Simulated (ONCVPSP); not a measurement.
# Pseudopotential generation for U: ONCV, PBEsol, fully relativistic.

ONCVPSP 4.0.1 input, shortened (lines: element, Z, core and valence counts, functional; n l f; lmax; l rc ep ncon nbas qcut; lloc lpopt rc5 dvloc0; l nproj debl; icmod fcfact rcfact), PBEsol, fully relativistic:

```
  U 92.00   13    5  -116133      upf
    1    0    2.00
    2    0    2.00
    2    1    6.00
    3    0    2.00
    3    1    6.00
    3    2   10.00
    4    0    2.00
    4    1    6.00
    4    2   10.00
    4    3   14.00
    5    0    2.00
    5    1    6.00
    5    2   10.00
    5    3    3.00
    6    0    2.00
    6    1    6.00
    6    2    1.00
    7    0    1.50
    3
    0    1.95    0.00    3    6    7.90
    1    2.30    0.00    3    6    5.50
    2    2.70    0.00    4    9    3.80
    3    1.65    0.00    4    8   10.70
    4    5    1.35    2.00
    0    2    3.60
    1    3    3.90
    2    3    0.60
    3    2    1.80
    2    0.15    0.90
```

Open shells are filled in proportion to 2j + 1.

All-electron outer shells of the reference configuration (PBEsol, scalar-relativistic, ld1.x):

| shell | level (eV) | outermost node (bohr) | outermost maximum (bohr) |
| --- | --- | --- | --- |
| 5d | -101.84 | 0.43 | 0.80 |
| 6s | -50.83 | 0.78 | 1.35 |
| 6p | -26.17 | 0.89 | 1.61 |
| 7s | -6.73 | 1.75 | 3.42 |
| 5f | -6.26 | 0.44 | 1.07 |
| 6d | -5.02 | 1.07 | 2.38 |

Problem. Does the generator finish with these settings?

Solution. No. ONCVPSP 4.0.1 stopped with "ERROR pspot: first pseudo wave function has node, program will stop": the optimised pseudo-wave of the first projector has a node, so the radial equation cannot be inverted for a potential. It happened in the s channel.

The ONCVPSP run behind this lasted 0.3 s of wall time on one thread (processor not recorded).
